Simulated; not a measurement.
The gradient vanishes at this geometry of MoF3Cl3 (point group C3v).

```xyz
7

Mo     0.0000     0.0000     0.0869
F      1.4159     0.0000     1.3009
F     -0.7079     1.2262     1.3009
F     -0.7079    -1.2262     1.3009
Cl     1.8051     0.0000    -1.3298
Cl    -0.9025     1.5632    -1.3298
Cl    -0.9025    -1.5632    -1.3298
```
Charge 0, spin multiplicity 1.

Is this stationary point a minimum or a saddle point for PBE-D3(BJ)/def2-TZVP with def2 ECPs, restricted as run? Give the evidence from the Hessian.

First-order saddle, 71i cm⁻¹. Modes (cm⁻¹): 71i, 140, 140, 211, 247, 247 (the lowest ones). The lowest imaginary mode moves mainly F2, F3, F4. Stepping along it and relaxing lowers the energy by 12.0 kcal/mol: the bonds are kept, in a shape that is octahedral, trans Cl/F, Cl/F, Cl/F (that point against this one: sorted bond angles differing by up to 45°), and this fac isomer is a minimum. The finite-difference Hessian keeps the D3 coordination weights fixed. Another start of this set ends 0.89 kcal/mol lower than the final point (octahedral, trans Cl/Cl, Cl/F, F/F; that end against this one: sorted bond angles differing by up to 91°; C2v).
